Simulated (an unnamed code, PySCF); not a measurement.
Stretching the O5–H6 bond in AlFH4O (SMILES O.[F][AlH2]) (multiplicity 1 held, fragments rigid). Energies count from the point at 0.970 Å.
Geometry at that point (charge 0, multiplicity 1):
```xyz
7

Al     0.4708    -0.5505    -0.0393
H      0.8584    -1.3291     1.2753
H      1.4978    -0.3163    -1.2250
F     -1.1562    -0.6343    -0.4752
O      0.2374     1.3678     0.5377
H     -0.7060     1.5620     0.4252
H      0.7352     2.0061     0.0100
```

Unrestricted levels (U-) break spin symmetry where that is lower. Active spaces are followed from a long bond inwards. Curves can end on different states.

Cores are frozen in the correlated methods. Rows in 3-21G, 6-31G* carry no dispersion term and start afresh at each structure (6-31G* with six Cartesian d functions). MP2/6-31G* freezes PySCF's default core.

Run with the unnamed code (Gaussian orbitals); PySCF for 3-21G rows, 6-31G* rows.

Other levels give for the energy at R = 3.103 Å: U-PBE/cc-pV(T+d)Z 4.939; U-B3LYP/cc-pV(T+d)Z 5.322; U-wB97X-V/cc-pV(T+d)Z 5.626; FIC-MRCISD+Q on CASSCF(4,3)/cc-pV(T+d)Z 5.642 eV.

Common cheap choices:

```tsv
level	energy at R = 3.103 Å (eV)
R-HF/3-21G	9.501
R-HF/6-31G*	9.291
U-HF/6-31G*	4.063
U-B3LYP/6-31G*	5.190
R-MP2/6-31G*	6.511
```

Doubts at one or more of the structures used: a restricted determinant that unrestricted orbitals would lower (R-HF/3-21G, R-HF/6-31G*, R-MP2/6-31G*); a spin-contaminated determinant (U-HF/6-31G*, U-B3LYP/6-31G*, U-PBE/cc-pV(T+d)Z, U-B3LYP/cc-pV(T+d)Z, U-wB97X-V/cc-pV(T+d)Z); active orbitals that take no part (FIC-MRCISD+Q on CASSCF(4,3)/cc-pV(T+d)Z).

The unnamed code is a first-principles code.
